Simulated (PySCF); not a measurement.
C₆H₁₃S (charge -1).
SMILES with atom numbers: `[CH3:1][CH:2]([CH3:3])[C:4]([CH3:5])([CH3:6])[S-:7]` (hydrogens: H8, H9, H10 on C1; H11 on C2; H12, H13, H14 on C3; H15, H16, H17 on C5; H18, H19, H20 on C6)

Level of theory: PBE0-D3(BJ)/def2-SVP geometry optimisation, gas phase in PySCF.

(1) What internal coordinates does the optimisation give?

## Answers

(1) 
```tsv
bond	length (Å)	order
C1–C2, C2–C3	1.528	single
C2–C4	1.561	single
C4–C5, C4–C6	1.533	single
C4–S7	1.833	single
C1–H8 and 5 like bonds	1.104	single
C2–H11	1.105	single
C5–H15, C6–H19	1.111	single
C5–H16 and 3 like bonds	1.101	single
```

Bonds in one row agree within 0.01 Å and their mean is given. Orders are formal, as drawn. A selection of angles:
```tsv
angle	degrees
C2–C1–H8	107.3
C2–C1–H9	111.3
H8–C1–H9	110.1
H9–C1–H10	107.4
C1–C2–C3	110.2
C1–C2–C4	112.3
C1–C2–H11	106.8
C3–C2–C4	115.0
C4–C2–H11	103.5
C2–C4–C5	111.3
C2–C4–C6	109.4
C2–C4–S7	109.8
C5–C4–C6	108.3
C5–C4–S7	109.6
C6–C4–S7	108.4
C4–C5–H15	113.4
C4–C5–H16	110.6
C4–C5–H17	108.7
H15–C5–H16	108.8
H15–C5–H17	108.4
```

Torsions: C1–C2–C4–C5 -61° (synclinal). The mirror-image conformer, all signs reversed, is as good.

The 5 C–C bonds span 1.524 Å (C1–C2, drawn single) to 1.561 Å (C2–C4, drawn single), a spread of 0.037 Å. Of the pairs four or more bonds apart, S7···H8 is among the closest relative to their van der Waals radii: 2.59 Å, 86 % of the sum of Bondi's values.

Point group: C1 (no symmetry element, even within 0.4 Å). Not checked by PBE0-D3(BJ)/def2-SVP frequencies. The geometry's basis has no diffuse functions, a weakness for an anion.

The PBE0-D3(BJ)/def2-SVP geometry optimisation behind this (20 atoms in its input) took 62 s on one thread (processor not recorded).
